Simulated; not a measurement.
Calculated with an electronic-structure code (gas phase, PBE0-D4/def2-TZVP geometries, no zero-point term in ΔE). CBS: MP2 limit from def2 TZ/QZ plus the TZ coupled-cluster correction, frozen cores. DFT in def2-TZVPP. B3LYP here is the variant with VWN-RPA as its local correlation; programs differ in this. Elements past krypton have def2 core potentials. For Te outer-core shells are correlated without core-valence functions, which leaves a few kJ/mol of doubt a bond. Each species was taken in one conformer, which may not be the lowest. Close contacts that the SMILES don't draw, and that count in the energies: H···Al 2.00 Å in `N[SiH2][AlH][S][SiH3]`.

Reaction (redistribution): `NP[TeH]` + `N[SiH2][AlH][S][SiH3]` → `NPS[SiH3]` + `N[SiH2][AlH][TeH]`

`NP[TeH]`:

```xyz
7

N     1.240    0.502    0.042
P    -0.282    0.912   -0.575
Te   -1.631   -1.166   -0.929
H     1.939    0.331   -0.665
H     1.311   -0.170    0.792
H    -0.895    1.210    0.665
H    -1.683   -1.619    0.669
```

`N[SiH2][AlH][S][SiH3]`:

Z-matrix (Å, degrees):
```
Si
S 1 2.091
Al 1 2.688 2 54.9
H 1 1.481 2 115.6 3 111.7
H 1 1.479 2 116.5 3 -114.4
H 1 1.551 2 102.3 3 -0.8
Si 3 2.444 1 105.5 2 -103.9
H 3 1.584 1 111.4 2 107.7
N 7 1.732 3 102.9 1 27.6
H 7 1.501 3 112.8 1 152.5
H 7 1.492 3 113.3 1 -88.3
H 9 1.008 7 120.5 3 -175.4
H 9 1.009 7 117.7 3 43.6
```

`NPS[SiH3]`:

Cartesian coordinates in Å:
```
N 1.693 0.440 -1.343
P 0.126 0.951 -0.995
S -1.054 -0.792 -0.549
Si -1.132 -0.462 1.556
H 2.322 0.439 -0.554
H 1.841 -0.363 -1.937
H -0.339 0.997 -2.332
H -1.908 0.761 1.884
H -1.788 -1.652 2.155
H 0.239 -0.320 2.114
```

`N[SiH2][AlH][TeH]`:

Cartesian coordinates in Å:
```
N 0.305 2.302 0.165
Si 0.697 0.690 0.676
Al -0.734 -1.125 -0.195
Te 0.413 -3.223 -1.036
H -0.564 2.709 0.475
H 0.483 2.558 -0.794
H 0.638 0.676 2.167
H 2.111 0.439 0.272
H -2.319 -1.084 -0.311
H -1.031 -3.942 -1.420
```

CCSD(T)/CBS gives +13.6 kJ/mol.

Problem. Another level gave +12.3 kJ/mol. Which?
A. PBE-D4/def2-TZVPP
B. B3LYP/def2-TZVPP
C. HF/def2-TZVPP
D. CCSD(T)/def2-TZVPP

Solution. D. CCSD(T)/def2-TZVPP 12.3, PBE-D4 19.7, B3LYP 4.6, HF/def2-TZVPP -9.5 kJ/mol.

Largest T1 diagnostic among the species: 0.013.

The D4 term adds +9.4 kJ/mol with B3LYP and +5.1 kJ/mol with PBE0; it sums over pairs of atoms, weighted by their polarisabilities, and B3LYP, whose exchange is more repulsive, gets the larger term. In def2-TZVPP, CCSD(T) changes the Hartree–Fock value by +21.8 kJ/mol (the triples alone add +2.9 kJ/mol) and MP2 changes it by +23.4 kJ/mol.

CCSD(T)/CBS has its own doubt, a few kJ/mol and more with outer-core shells, so smaller differences from it don't rank the levels.

Wall-clock times of runs on species here (7 to 13 atoms): PBE-D4/def2-TZVPP single point (4 runs), 2.1 to 4 s each on 2 to 4 threads; PBE0-D4/def2-TZVPP single point (4 runs), 2.6 to 4.7 s each on 2 to 4 threads; PBE0-D4/def2-TZVP relaxation (4 runs), 29 s to 1.8 min each on 2 to 4 threads; PBE0-D4/def2-TZVP vibrational analysis (2 runs), 78 s to 2.7 min each on 2 threads; CCSD(T)/def2-TZVPP single point (4 runs), 76 s to 4.5 min each on 2 to 4 threads. They ran on various Arm Neoverse and Intel Xeon processors. The hosts were shared, and the program was a development build.
